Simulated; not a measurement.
**Nudged elastic band run: ClFGeH2O**

The input (input.yaml):

```yaml
crystal:
  periodic: [false, false, false]
  atoms:
    - { symbol: Ge, position_ang: [0.060181, -0.020276, 0.371979] }
    - { symbol: H, position_ang: [0.01516, -0.06194, 1.905573] }
    - { symbol: Cl, position_ang: [2.060607, 0.19837, -0.416836] }
    - { symbol: O, position_ang: [-0.987071, 1.293891, -0.187663] }
    - { symbol: H, position_ang: [-0.94386, 1.406114, -1.156866] }
    - { symbol: F, position_ang: [-0.530516, -1.529159, -0.290386] }
basis:
  gaussian: { orbitals: def2-SVP }
hamiltonian:
  xc: pbe
  dispersion: d4
neb:
  order_check: false
  images: 9
  f_tol: 0.03
  max_iterations: 60
  final_atoms:
    - { symbol: Ge, position_ang: [-1.05018382, -0.11944596, 0.41831861] }
    - { symbol: H, position_ang: [1.88585936, -0.0005345, 2.06072014] }
    - { symbol: Cl, position_ang: [2.0992988, 0.0683399, 0.78108975] }
    - { symbol: O, position_ang: [-1.26911093, 1.38235672, -0.55684555] }
    - { symbol: H, position_ang: [-1.16608535, 1.18828889, -1.51163997] }
    - { symbol: F, position_ang: [-0.82527706, -1.23200505, -0.96584199] }
  initial_path:
    images:
      - { positions_ang: [[0.060181, -0.020276, 0.371979], [0.01516, -0.06194, 1.905573], [2.060607, 0.19837, -0.416836], [-0.987071, 1.293891, -0.187663], [-0.94386, 1.406114, -1.156866], [-0.530516, -1.529159, -0.290386]] }
      - { positions_ang: [[0.04732755, -0.01663682, 0.29895764], [0.16333898, -0.04198325, 1.84097434], [2.11722922, 0.15397913, -0.21480268], [-0.95304443, 1.32235538, -0.27509449], [-1.11116826, 1.36795049, -1.09192966], [-0.58918205, -1.49866493, -0.33230414]] }
      - { positions_ang: [[0.03447409, -0.01299764, 0.22593627], [0.31151795, -0.0220265, 1.77637567], [2.17385143, 0.10958826, -0.01276937], [-0.91901786, 1.35081976, -0.36252598], [-1.27847652, 1.32978697, -1.02699331], [-0.6478481, -1.46817085, -0.37422229]] }
      - { positions_ang: [[0.02162064, -0.00935846, 0.15291491], [0.45969693, -0.00206975, 1.71177701], [2.23047365, 0.06519738, 0.18926395], [-0.88499129, 1.37928415, -0.44995747], [-1.44578478, 1.29162346, -0.96205697], [-0.70651415, -1.43767678, -0.41614043]] }
      - { positions_ang: [[0.00876718, -0.00571928, 0.07989355], [0.6078759, 0.017887, 1.64717834], [2.28709587, 0.02080651, 0.39129727], [-0.85096472, 1.40774853, -0.53738896], [-1.61309304, 1.25345995, -0.89712062], [-0.7651802, -1.40718271, -0.45805857]] }
      - { positions_ang: [[-0.00408627, -0.0020801, 0.00687218], [0.75605488, 0.03784375, 1.58257968], [2.34371809, -0.02358436, 0.59333059], [-0.81693815, 1.43621291, -0.62482045], [-1.7804013, 1.21529644, -0.83218428], [-0.82384625, -1.37668864, -0.49997672]] }
      - { positions_ang: [[-0.21330578, -0.02555327, 0.08916147], [0.98201578, 0.0301681, 1.67820777], [2.29483423, -0.00519951, 0.63088242], [-0.9073727, 1.42544167, -0.61122547], [-1.65753811, 1.20989493, -0.96807542], [-0.82413241, -1.34775192, -0.59314977]] }
      - { positions_ang: [[-0.42252529, -0.04902644, 0.17145076], [1.20797667, 0.02249245, 1.77383586], [2.24595037, 0.01318534, 0.66843425], [-0.99780726, 1.41467044, -0.59763049], [-1.53467492, 1.20449342, -1.10396656], [-0.82441857, -1.3188152, -0.68632283]] }
      - { positions_ang: [[-0.6317448, -0.07249962, 0.25374004], [1.43393757, 0.0148168, 1.86946396], [2.19706652, 0.0315702, 0.70598609], [-1.08824182, 1.4038992, -0.58403551], [-1.41181173, 1.19909191, -1.23985769], [-0.82470474, -1.28987848, -0.77949588]] }
      - { positions_ang: [[-0.84096431, -0.09597279, 0.33602933], [1.65989846, 0.00714115, 1.96509205], [2.14818266, 0.04995505, 0.74353792], [-1.17867637, 1.39312796, -0.57044053], [-1.28894854, 1.1936904, -1.37574883], [-0.8249909, -1.26094176, -0.87266893]] }
      - { positions_ang: [[-1.05018382, -0.11944596, 0.41831861], [1.88585936, -0.0005345, 2.06072014], [2.0992988, 0.0683399, 0.78108975], [-1.26911093, 1.38235672, -0.55684555], [-1.16608535, 1.18828889, -1.51163997], [-0.82527706, -1.23200505, -0.96584199]] }
```

Launched with:

```bash
$ dft run input.yaml --threads 2 --pin off --max-ram 3072MiB --backend cpu --events-out ev --progress --plain --runs-dir out
```

Output, in part (warnings, iteration lines, the closing report on the highest movable image, with atoms numbered from 0):

```
NEB end point (image 0): max|allowed force component| = 1.029e-2 eV/Å (the criterion of neb.relax_end_points is 1.000e-2)
NEB end point (image 10): max|allowed force component| = 2.034e-2 eV/Å (the criterion of neb.relax_end_points is 1.000e-2)
NEB iter   1: max|band force component| = 2.093e1 eV/Å  barrier→ = 4.5769 eV  barrier← = 3.6681 eV  Δτ_max = 0.2000 Å  (298 SCF iters)
NEB iter   2: max|band force component| = 2.915e0 eV/Å  barrier→ = 2.2619 eV  barrier← = 1.3530 eV  Δτ_max = 0.1992 Å  (284 SCF iters)
NEB iter   3: max|band force component| = 1.295e0 eV/Å  barrier→ = 1.9585 eV  barrier← = 1.0497 eV  Δτ_max = 0.1999 Å  (268 SCF iters)
NEB iter   4: max|band force component| = 1.374e0 eV/Å  barrier→ = 2.0104 eV  barrier← = 1.1015 eV  Δτ_max = 0.0999 Å  (269 SCF iters)
NEB iter   5: max|band force component| = 7.917e-1 eV/Å  barrier→ = 1.9302 eV  barrier← = 1.0213 eV  Δτ_max = 0.1005 Å  (260 SCF iters)
NEB iter   6: max|band force component| = 4.545e-1 eV/Å  barrier→ = 1.9073 eV  barrier← = 0.9985 eV  CI = image 5  Δτ_max = 0.1002 Å  (255 SCF iters)
NEB iter   7: max|band force component| = 3.100e-1 eV/Å  barrier→ = 1.9007 eV  barrier← = 0.9918 eV  CI = image 5  Δτ_max = 0.0466 Å  (256 SCF iters)
NEB iter   8: max|band force component| = 2.176e-1 eV/Å  barrier→ = 1.8970 eV  barrier← = 0.9882 eV  CI = image 5  Δτ_max = 0.0261 Å  (232 SCF iters)
NEB iter   9: max|band force component| = 6.166e-2 eV/Å  barrier→ = 1.8962 eV  barrier← = 0.9873 eV  CI = image 5  Δτ_max = 0.0210 Å  (241 SCF iters)
NEB iter  10: max|band force component| = 5.390e-2 eV/Å  barrier→ = 1.8958 eV  barrier← = 0.9869 eV  CI = image 5  Δτ_max = 0.0180 Å  (237 SCF iters)
NEB iter  11: max|band force component| = 5.107e-2 eV/Å  barrier→ = 1.8960 eV  barrier← = 0.9871 eV  CI = image 5  Δτ_max = 0.0108 Å  (239 SCF iters)
NEB iter  12: max|band force component| = 2.810e-2 eV/Å  barrier→ = 1.8956 eV  barrier← = 0.9867 eV  CI = image 5  Δτ_max = 0.0000 Å  (483 SCF iters)
Total energy: -73805.10281178 eV, -2712.2875014374 hartree
Atom 0 at    -0.350232    -0.009433     0.521610 Å, force     0.004929     0.017045     0.022723 eV/Å
Atom 1 at     0.906863    -0.025241     1.542950 Å, force    -0.006272     0.000731    -0.003612 eV/Å
Atom 2 at     2.127422     0.088973     0.238034 Å, force     0.005666    -0.000796    -0.001759 eV/Å
Atom 3 at    -1.018707     1.411646    -0.315513 Å, force    -0.000622    -0.005580    -0.016191 eV/Å
Atom 4 at    -1.220276     1.190930    -1.249052 Å, force     0.000561     0.002723     0.014436 eV/Å
Atom 5 at    -0.770568    -1.369875    -0.512228 Å, force    -0.004262    -0.014123    -0.015597 eV/Å
Dipole moment:    -0.322811     0.068865     0.095033 e Å
```

It converged. A vibrational analysis at the climbing image gives one clearly imaginary mode, 908i cm⁻¹: a first-order saddle point. The orbitals stay closed-shell, which can raise the energy where a bond breaks towards radicals; this wasn't checked here.

Final band (atoms are numbered from 1 in the order of the input):

```csv
image,path coordinate (Å),energy (kJ/mol),Ge1–H2 (Å),Ge1–Cl3 (Å),H2–Cl3 (Å)
0,0.00,0.0,1.53,2.16,3.11
1,0.32,1.6,1.53,2.16,3.04
2,0.64,17.6,1.53,2.17,2.76
3,0.96,65.8,1.52,2.21,2.42
4,1.28,142.0,1.54,2.32,2.09
5,1.59,182.9,1.62,2.50,1.79
6,1.94,141.9,1.84,2.68,1.46
7,2.29,103.0,2.21,2.98,1.32
8,2.63,93.7,2.61,3.16,1.30
9,2.98,89.4,2.99,3.16,1.30
10,3.32,87.7,3.37,3.18,1.30
```

Time of the run: 2.3 min on 2 threads of Arm Neoverse V1, on a shared host, peak memory 0.13 GiB.
